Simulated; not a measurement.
Ideal-gas functions of `[F][SnH2][GeH3]` at 298.15 K and 1 bar, from a frequency run at PBE0-D4/def2-TZVP.

Molar mass 215.36 g/mol, point group Cs (symmetry number 1), electronic degeneracy 1, moments of inertia 65.074, 375.866, 426.569 u Å². Harmonic wavenumbers (cm⁻¹, unscaled): 56, 100, 224, 302, 437, 475, 534, 593, 637, 693, 788, 879, 879, 1939, 1947, 2150, 2166, 2174.

Use S(trans) = R[1.5 ln M + 2.5 ln T − 1.1517]; rotational temperatures θ = 24.2544 K / I; S(rot) = R[ln(√π/σ · √(T³/θAθBθC)) + 1.5]; for each mode x = 1.438777 ν̃/T, S = R[x/(eˣ − 1) − ln(1 − e⁻ˣ)] and H = RT x/(eˣ − 1); 1 cm⁻¹ = 0.0119627 kJ/mol; R = 8.31446 J/(mol·K).

Problem. By hand: the entropy, in J/(mol·K).

Solution. Translation 175.9. Rotation: θ = 0.3727, 0.0645, 0.0569 K, giving 115.7. Vibration, mode by mode: 19.22, 14.45, 8.06, 5.88, 3.50, 3.03, 2.42, 1.93, 1.63, 1.32, 0.91, 0.64, 0.64, 0.01, 0.01, 0.00, 0.00, 0.00, in all 63.6. Electronic 0.0. Sum 355.2 J/(mol·K).

Problem. By hand: H − E and G − E in kJ/mol, counted from the electronic energy.

Solution. Zero-point energy ½ × 16973 × 0.0119627 = 101.5; thermal vibration 10.1; translation, rotation and pV give 4 RT = 9.9. H − E = 121.5 kJ/mol, and G − E = 121.5 − 298.15 × 355.2/1000 = 15.6 kJ/mol.

Vibration gives 18 % of the entropy, 33.7 J/(mol·K) of it from the modes under 150 cm⁻¹: soft modes count most, and the harmonic formula is weakest for them.

Wall-clock times of runs on this molecule (8 atoms): PBE0-D4/def2-TZVP relaxation, 10 s; PBE0-D4/def2-TZVP vibrational analysis, 45 s. They ran on 4 threads of Intel Xeon 6975P-C. The hosts were shared, and the program was a development build.
